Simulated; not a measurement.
Values are calculated unless marked as measured or tabulated.
All-electron atom: U34+ in [Kr] 4d10 4f12. Code: a radial shooting solver on a logarithmic mesh with Libxc functionals. Model: scalar-relativistic Kohn-Sham, PBE, spin-polarised, spherical densities, point nucleus; open shells are filled with parallel spins first (spin-orbit coupling, left out, can overturn this in heavy ions).

Unscreened Slater integrals over Kohn-Sham orbitals (cm^-1). They are taken over the spin-up orbitals.

integral    value
F0(4f,4f)  600630
F2(4f,4f)  315450
F4(4f,4f)  205130
F6(4f,4f)  149840
F0(4f,4d)  580900
F2(4f,4d)  290320
F4(4f,4d)  188660
G1(4f,4d)  310230
G3(4f,4d)  209680
G5(4f,4d)  152740
F0(4f,4p)  587650
F2(4f,4p)  298010
G2(4f,4p)  245480
G4(4f,4p)  177380
F0(4d,4d)  571470
F2(4d,4d)  291950
F4(4d,4d)  197820
F0(4d,4p)  577170
F2(4d,4p)  296710
G1(4d,4p)  372600
G3(4d,4p)  236900
F0(4p,4p)  584290
F2(4p,4p)  305070

Derived for the open shells (J is the average intra-shell exchange parameter used in DFT+U). 4f: F4/F2 = 0.650, F6/F2 = 0.475, J = (286 F2 + 195 F4 + 250 F6)/6435 = 26060 cm^-1.

Time and hardware: the run behind this took 0.24 s of wall time on one thread (processor not recorded).
